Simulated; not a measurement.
Reactions of `C[O][Zn][O][SiH3]`.

Program: an electronic-structure code. Geometries: PBE0-D4/def2-TZVP. ΔE: electronic, gas phase. CBS: MP2 limit from def2 TZ/QZ plus the TZ coupled-cluster correction, frozen cores. This one scheme is used for every species. DFT in def2-TZVPP. Scalar relativity is left out up to krypton. One conformer a species, not always the lowest.

```
                                                                  reaction  CCSD/CBS(def2) (eV)  PBE0-D4 (eV)  r2SCAN-D4 (eV)
`C[O][Zn][O][SiH3]` + `OC([SiH3])S` → `[SiH3]OC([SiH3])S` + `C[O][Zn][OH]`                 0.10          0.04            0.04
                  `C[O][Zn][O][SiH3]` + NH₃ → `[NH2][Zn][O][SiH3]` + CH₃OH                 0.12          0.08            0.12
                      `C[O][Zn][O][SiH3]` + H₂O → `C[O][Zn][OH]` + silanol                 0.27          0.22            0.20
                    `C[O][Zn][O][SiH3]` + CH₃OH → `C[O][Zn][O]C` + silanol                 0.36          0.31            0.29
```

Q: Give the CCSD(T)/CBS values in the same order. (Estimate.)

A: the program gave: 0.07, 0.11, 0.27, 0.35 eV.

Largest T1 diagnostic: 0.017, for `C[O][Zn][OH]`.

Wall-clock times of runs on species here: PBE0-D4/def2-TZVP vibrational analysis (9 runs), 0.8 s to 3.2 min each. They ran on 2 to 4 threads of various AMD EPYC and Arm Neoverse processors (where recorded), plus one NVIDIA H100 GPU for one of the runs. Some shared hosts and GPUs; development build.
